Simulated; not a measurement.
```yaml
crystal:
  periodic: [false, false, false]
  atoms:
    - {symbol: C, position_ang: [-0.404735, 1.467574, -0.038905]}
    - {symbol: N, position_ang: [0.419702, 0.644892, 0.433334]}
    - {symbol: Si, position_ang: [0.494475, -1.053678, 0.159632]}
    - {symbol: Cl, position_ang: [-0.985668, -1.737610, -1.109207]}
    - {symbol: H, position_ang: [-1.222624, 1.192463, -0.720087]}
    - {symbol: H, position_ang: [-0.332760, 2.528852, 0.223157]}
    - {symbol: H, position_ang: [1.798679, -1.362625, -0.462264]}
    - {symbol: H, position_ang: [0.325031, -1.737067, 1.458640]}
basis:
  gaussian: {orbitals: cc-pVTZ, point_charges: [{charge: 1.00, position_ang: [5.085, 0.871, -0.206]}]}
magnetization: {spin_polarized: true, initial_magnetization: 6}
hamiltonian: {xc: {name: BHLYP}, dispersion: d3bjatm}
accuracy: high
```

```sh
$ dft run in.yaml --threads 2 --pin off --events-out ev --progress --plain --max-ram 4352MiB
```

Shortened log:

```
Functional definition: BHLYP
3208 factors; integrals over basis functions are off by at most 3.4e-9 eV
mean field evaluation 1: about -22958.9330 eV, gradient 4.6e1 eV
mean field evaluation 2: about -22875.6116 eV, gradient 1.1e2 eV
mean field evaluation 4: about -22973.2231 eV, gradient 1.4e1 eV
mean field evaluation 8: about -22974.5196 eV, gradient 6.9e-1 eV
mean field evaluation 16: about -22974.9010 eV, gradient 3.6e-2 eV
mean field evaluation 32: about -22974.9520 eV, gradient 4.5e-1 eV
mean field -22974.96598621 eV, -844.3144270018 hartree, gradient 5.2e-8 eV, S^2 12.021876; 6 other end points of the search recorded, 0 dependent functions left out
reference -22974.96601423 eV, -844.3144280316 hartree; 27, 21 occupied and 157, 163 virtual orbitals, 3208 factors
Total energy: -22975.23839470 eV, -844.3244378291 hartree
```

Task: What is wrong with this run?

Result: The spin is set far too high for this molecule. The run converged. The result belongs to that input, not to the molecule as meant.
